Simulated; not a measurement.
## Which method gave which barrier?

Saddle point of C2H7AlO2, closed shell (C₂H₇AlO₂ ([CH3][CH2][Al]([OH])[OH]) → AlHO₂ ([O][Al][OH]) + C₂H₆ (CC); bonds formed: C2–H5; bonds broken: Al1–C2, O4–H5), PBE0-D4/def2-TZVP structure:

```json
{"atom": "Al1", "x (Å)": "-0.3366", "y (Å)": "1.4327", "z (Å)": "0.4349"}
{"atom": "C2", "x (Å)": "0.5308", "y (Å)": "-0.1809", "z (Å)": "-0.6886"}
{"atom": "C3", "x (Å)": "-0.1460", "y (Å)": "-1.4852", "z (Å)": "-0.2793"}
{"atom": "O4", "x (Å)": "-1.0966", "y (Å)": "1.9819", "z (Å)": "-0.8965"}
{"atom": "H5", "x (Å)": "-0.2869", "y (Å)": "0.7658", "z (Å)": "-1.1078"}
{"atom": "O6", "x (Å)": "0.1292", "y (Å)": "1.3225", "z (Å)": "2.0445"}
{"atom": "H7", "x (Å)": "0.9511", "y (Å)": "-0.2414", "z (Å)": "-1.6961"}
{"atom": "H8", "x (Å)": "1.4174", "y (Å)": "0.0270", "z (Å)": "-0.0648"}
{"atom": "H9", "x (Å)": "0.5196", "y (Å)": "-2.3436", "z (Å)": "-0.3981"}
{"atom": "H10", "x (Å)": "-0.4648", "y (Å)": "-1.4723", "z (Å)": "0.7675"}
{"atom": "H11", "x (Å)": "-1.0349", "y (Å)": "-1.6630", "z (Å)": "-0.8880"}
{"atom": "H12", "x (Å)": "-0.1823", "y (Å)": "1.8564", "z (Å)": "2.7724"}
```

Computed with an electronic-structure code (basis: def2-TZVPP, with def2-QZVPP for the basis limit); correlated methods freeze the cores. B3LYP uses VWN-RPA correlation. Extrapolation: Hartree–Fock as exp(−7.88 √X), correlation as X^−2.97. Four methods, as single points on the PBE0-D4 structures, gave these electronic barriers from the start structure: 59.10, 66.90, 74.61, 86.62 kcal/mol.

**Question.** The methods were, in alphabetical order, B3LYP-D4, BHLYP-D4, HF, PBE-D4. Which gave which? (Judge from chemistry; the calculation decides.)

**Answer.** The calculation gives: PBE-D4 59.10; B3LYP-D4 66.90; BHLYP-D4 74.61; HF 86.62 kcal/mol. For comparison, CCSD(T) at an estimated basis limit (MP2 extrapolated from triple and quadruple zeta, plus CCSD(T) − MP2 in triple zeta) gives 68.45 kcal/mol.

T1 diagnostic: at most 0.020.

Labels in which every atom is bracketed show which atoms are joined, not bond orders.

For scale, one of the runs: CCSD(T)/def2-TZVPP, 264 basis functions, launched by `dft run in.yaml --threads 8 --pin off --events-out ev --progress --plain --max-ram 19148MiB`. Hardware: 8 CPU threads of an Arm Neoverse V1, shared host. Wall time 120 s; peak host memory 6.6 GiB.
